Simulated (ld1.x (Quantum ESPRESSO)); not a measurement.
**LDA (PZ) ultrasoft dataset for hafnium (Hf), scalar-relativistic all-electron reference.**

- Element: hafnium (Hf)
- Generator: ld1.x (Quantum ESPRESSO) 7.5
- Type: ultrasoft
- Functional: LDA (PZ)
- Relativity: scalar-relativistic
- Frozen core: [Xe] 4f14
- Valence charge: 4
- Reference configuration: 5d2 6s0.5 6p0 (charge +1.5)
- Partial waves: 6s (bound): rcut 2.05, rcutus 2.80 bohr; 6s channel at 0.35 Ry: rcut 2.05, rcutus 2.80 bohr; 6p (bound, empty): rcut 3.55, rcutus 4.00 bohr; 6p channel at -0.05 Ry: rcut 3.55, rcutus 4.00 bohr; 5d (bound): rcut 2.05, rcutus 2.30 bohr; 5d channel at -0.55 Ry: rcut 2.05, rcutus 2.30 bohr
- Local potential: all-electron potential smoothed inside 3.95 bohr (lloc = -1)
- Core correction: none
- Augmentation charge: built from norm-conserving waves at rcut, not smoothed further

Q: Is the overlap operator S = 1 + Σ q|β⟩⟨β| positive definite (Bessel basis up to 400 Ry)?

A: No: its lowest eigenvalue is -5.694, in the p channel, so the generalised eigenproblem breaks down once the basis is large enough.

Q: Tests: 5d2 6s2 6p0; 5d2 6s1 6p0; 5d2 6s0 6p0; 5d2.5 6s1.5 6p0; 5d2 6s0 6p1; 5d1 6s0 6p0; 5d1 6s2 6p1. Which has the largest error in its energy relative to the reference configuration, and how large is it?

A: 5d1 6s0 6p0, with +181 meV (all-electron minus pseudo) on +30.17 eV.

The ghost test of this file was not conclusive. Its overlap operator is not positive definite in a basis up to 400 Ry (lowest eigenvalue p -5.69), so the file is unfit for use: the generalised eigenproblem breaks down once the basis is large enough, and its test numbers describe a broken file.

The run behind this needed 3.5 s on one thread (processor not recorded).
